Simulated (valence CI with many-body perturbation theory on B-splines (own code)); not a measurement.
**E1 transitions of Ra74+**

Level of theory: valence CI with perturbative core correlation (CI+MBPT): four valence electrons over a frozen Dirac-Fock core [Ne], radial functions for each j: 11 s, 11 p, 9 d, 7 f, 5 g, 2 h, 1 i, with the one-electron correlation potential Σ1, the two-electron term Σ2, the three-electron term Σ3, Breit, model QED; selected CI, second order for the rest (own B-spline code, finite nucleus).

The last digits are not significant, and no measured levels were compared; by estimate large intervals hold to a few tenths of a per cent, small ones and those within an open d or f shell to about a per cent.

Lines 51 to 100 of 268 in falling wavelength, among levels below 2489.0 eV, chosen from the strongest by gf and those to the six lowest levels. Wavelengths and rates use the calculated energies. Electric multipoles are in the length gauge, E1 and E2 with the static RPA response of the core. Weak lines are less certain than strong ones. Lines between different terms over intervals too small for the method are left out, as are lines whose strength nearly cancels. The highest levels of a list are the least certain.

Levels are named by their leading jj configuration (3d3/2^4 stands for four electrons in 3d with j = 3/2), which in mixed levels can hold well under half, so a name can repeat and another be missing. Letters in brackets count levels of one name in rising energy.

| λ vac (Å) | Upper | Lower | A (s⁻¹) | S (a.u.) with core polarisation | S without |
| --- | --- | --- | --- | --- | --- |
| 47.97 | (3s 3p1/2 3p3/2 3d3/2) J=2 [a] | (3s 3p1/2 3p3/2^2) J=2 [a] | 1.89e+10 | 5.14e-03 | 5.20e-03 |
| 47.83 | (3s 3p1/2 3p3/2 3d3/2) J=2 [d] | (3s^2 3p3/2 3d3/2) J=3 | 5.19e+10 | 1.40e-02 | 1.42e-02 |
| 47.63 | (3s 3p1/2 3p3/2 3d3/2) J=2 [b] | (3s 3p1/2 3p3/2^2) J=2 [b] | 3.68e+10 | 9.81e-03 | 9.93e-03 |
| 47.50 | (3p1/2^2 3p3/2 3d3/2) J=2 | (3s 3p1/2 3p3/2 3d3/2) J=3 [a] | 5.29e+10 | 1.40e-02 | 1.42e-02 |
| 47.13 | (3s^2 3p1/2 3d3/2) J=2 | (3s^2 3p1/2 3p3/2) J=2 | 1.72e+10 | 4.44e-03 | 4.49e-03 |
| 46.79 | (3p1/2^2 3p3/2^2) J=2 | (3s 3p1/2 3p3/2^2) J=3 | 1.10e+11 | 2.79e-02 | 2.82e-02 |
| 46.69 | (3p1/2^2 3p3/2 3d3/2) J=3 | (3s 3p1/2 3p3/2 3d3/2) J=4 | 1.16e+11 | 4.07e-02 | 4.12e-02 |
| 45.90 | (3s 3p1/2 3d3/2^2) J=3 | (3s 3p1/2 3p3/2 3d3/2) J=2 [b] | 1.37e+10 | 4.59e-03 | 4.64e-03 |
| 45.23 | (3s^2 3p1/2 3d3/2) J=2 | (3s^2 3p1/2 3p3/2) J=1 | 2.56e+08 | 5.84e-05 | 5.88e-05 |
| 45.11 | (3p1/2^2 3p3/2 3d3/2) J=1 | (3p1/2^2 3p3/2^2) J=2 | 1.15e+11 | 1.57e-02 | 1.58e-02 |
| 45.07 | (3s 3p1/2 3d3/2^2) J=2 | (3p1/2^2 3p3/2^2) J=2 | 2.54e+10 | 5.73e-03 | 5.80e-03 |
| 44.30 | (3s 3p1/2^2 3d3/2) J=1 | (3s 3p1/2^2 3p3/2) J=2 | 9.50e+09 | 1.22e-03 | 1.24e-03 |
| 42.88 | (3s 3p1/2 3d3/2^2) J=2 | (3s 3p1/2 3p3/2 3d3/2) J=3 [a] | 3.01e+10 | 5.86e-03 | 5.94e-03 |
| 42.84 | (3s 3p1/2^2 3d3/2) J=2 | (3s 3p1/2^2 3p3/2) J=2 | 1.60e+10 | 3.10e-03 | 3.13e-03 |
| 38.38 | (3s^2 3p1/2 3d3/2) J=1 | (3s^2 3p1/2 3p3/2) J=2 | 1.28e+10 | 1.07e-03 | 1.09e-03 |
| 37.11 | (3s^2 3p1/2 3d3/2) J=1 | (3s^2 3p1/2 3p3/2) J=1 | 2.83e+09 | 2.14e-04 | 2.16e-04 |
| 31.77 | (3s 3p1/2^2 3d5/2) J=2 | (3s^2 3p1/2 3d3/2) J=1 | 4.35e+10 | 3.45e-03 | 3.48e-03 |
| 29.05 | (3s 3p1/2 3p3/2 3d5/2) J=1 [a] | (3s 3p1/2 3p3/2^2) J=1 [b] | 8.59e+10 | 3.12e-03 | 3.15e-03 |
| 28.66 | (3s 3p1/2^2 3d5/2) J=3 | (3s^2 3p1/2 3d3/2) J=2 | 3.82e+09 | 3.11e-04 | 3.14e-04 |
| 27.58 | (3s 3p1/2 3p3/2 3d5/2) J=1 [b] | (3s 3p1/2 3p3/2^2) J=1 [b] | 1.07e+11 | 3.33e-03 | 3.36e-03 |
| 27.54 | (3s 3p1/2^2 3d5/2) J=2 | (3s^2 3p1/2 3d3/2) J=2 | 4.47e+07 | 2.30e-06 | 2.36e-06 |
| 27.38 | (3s 3p1/2 3p3/2 3d5/2) J=2 [b] | (3s 3p1/2 3p3/2^2) J=2 [b] | 1.83e+11 | 9.25e-03 | 9.35e-03 |
| 26.87 | (3s 3p1/2 3p3/2 3d5/2) J=3 [c] | (3s 3p1/2 3p3/2^2) J=2 [b] | 7.09e+10 | 4.75e-03 | 4.80e-03 |
| 26.82 | (3s 3p1/2 3p3/2 3d5/2) J=1 [a] | (3s 3p1/2 3p3/2^2) J=0 | 1.77e+11 | 5.07e-03 | 5.12e-03 |
| 26.67 | (3s^2 3p3/2 3d5/2) J=2 | (3s^2 3p3/2^2) J=2 | 4.53e+11 | 2.12e-02 | 2.14e-02 |
| 26.66 | (3s 3p1/2 3p3/2 3d5/2) J=1 [c] | (3s 3p1/2 3p3/2^2) J=1 [b] | 1.84e+11 | 5.15e-03 | 5.20e-03 |
| 26.60 | (3s^2 3d3/2 3d5/2) J=3 | (3s^2 3p3/2 3d3/2) J=2 | 5.92e+11 | 3.85e-02 | 3.89e-02 |
| 26.55 | (3s 3p1/2^2 3d5/2) J=2 | (3s 3p1/2^2 3p3/2) J=1 | 4.42e+11 | 2.04e-02 | 2.06e-02 |
| 26.48 | (3s 3p1/2 3p3/2 3d5/2) J=0 | (3s 3p1/2 3p3/2^2) J=1 [b] | 7.80e+11 | 7.15e-03 | 7.22e-03 |
| 26.42 | (3s^2 3p1/2 3d5/2) J=2 | (3s^2 3p1/2 3p3/2) J=2 | 9.83e+10 | 4.47e-03 | 4.52e-03 |
| 26.28 | (3s^2 3p1/2 3d5/2) J=3 | (3s^2 3p1/2 3p3/2) J=2 | 5.88e+11 | 3.68e-02 | 3.72e-02 |
| 26.27 | (3s 3p1/2 3p3/2 3d5/2) J=2 [a] | (3s 3p1/2 3p3/2^2) J=2 [a] | 4.47e+11 | 2.00e-02 | 2.02e-02 |
| 26.25 | (3s 3p1/2 3p3/2 3d5/2) J=3 [b] | (3s 3p1/2 3p3/2^2) J=3 | 4.81e+11 | 3.01e-02 | 3.04e-02 |
| 25.98 | (3s 3p1/2 3p3/2 3d5/2) J=4 [b] | (3s 3p1/2 3p3/2^2) J=3 | 4.47e+11 | 3.48e-02 | 3.52e-02 |
| 25.97 | (3s^2 3d3/2 3d5/2) J=3 | (3s^2 3p3/2 3d3/2) J=3 | 9.87e+10 | 5.98e-03 | 6.04e-03 |
| 25.92 | (3s 3p1/2 3p3/2 3d5/2) J=2 [d] | (3s 3p1/2 3p3/2^2) J=1 [b] | 8.18e+11 | 3.52e-02 | 3.56e-02 |
| 25.91 | (3s^2 3d3/2 3d5/2) J=2 | (3s^2 3p3/2 3d3/2) J=2 | 2.88e+11 | 1.23e-02 | 1.25e-02 |
| 25.90 | (3s^2 3p3/2 3d5/2) J=1 | (3s^2 3p3/2^2) J=0 | 7.58e+11 | 1.95e-02 | 1.97e-02 |
| 25.86 | (3s^2 3d3/2 3d5/2) J=2 | (3s^2 3p3/2 3d3/2) J=1 | 5.01e+11 | 2.14e-02 | 2.16e-02 |
| 25.81 | (3s 3p1/2^2 3d5/2) J=3 | (3s 3p1/2^2 3p3/2) J=2 | 5.52e+11 | 3.28e-02 | 3.31e-02 |
| 25.81 | (3s^2 3p1/2 3d5/2) J=2 | (3s^2 3p1/2 3p3/2) J=1 | 7.00e+11 | 2.97e-02 | 3.00e-02 |
| 25.78 | (3s 3p1/2 3p3/2 3d5/2) J=1 [c] | (3s 3p1/2 3p3/2^2) J=1 [a] | 5.66e+11 | 1.44e-02 | 1.45e-02 |
| 25.74 | (3s 3p1/2 3p3/2 3d5/2) J=2 [b] | (3s 3p1/2 3p3/2^2) J=3 | 1.80e+11 | 7.56e-03 | 7.65e-03 |
| 25.72 | (3s 3p1/2 3p3/2 3d5/2) J=2 [c] | (3s 3p1/2 3p3/2^2) J=1 [a] | 7.18e+11 | 3.01e-02 | 3.04e-02 |
| 25.65 | (3s 3p1/2 3p3/2 3d5/2) J=3 [a] | (3s 3p1/2 3p3/2^2) J=2 [a] | 8.60e+11 | 5.02e-02 | 5.07e-02 |
| 25.60 | (3s^2 3d3/2 3d5/2) J=1 | (3s^2 3p3/2 3d3/2) J=0 | 3.92e+11 | 9.74e-03 | 9.84e-03 |
| 25.59 | (3s 3p1/2 3p3/2 3d5/2) J=3 [d] | (3s 3p1/2 3p3/2^2) J=2 [b] | 8.64e+11 | 5.00e-02 | 5.05e-02 |
| 25.58 | (3s 3p1/2 3p3/2 3d5/2) J=2 [c] | (3s 3p1/2 3p3/2^2) J=2 [b] | 2.74e+11 | 1.13e-02 | 1.14e-02 |
| 25.56 | (3s 3p1/2 3p3/2 3d5/2) J=1 [b] | (3s 3p1/2 3p3/2^2) J=0 | 4.40e+11 | 1.09e-02 | 1.10e-02 |
| 25.56 | (3s^2 3d3/2 3d5/2) J=1 | (3s^2 3p3/2 3d3/2) J=1 | 3.64e+11 | 9.00e-03 | 9.09e-03 |

The run behind this took 3 min of wall time on one thread of Arm Neoverse V2. The host was shared, so the time is rough.
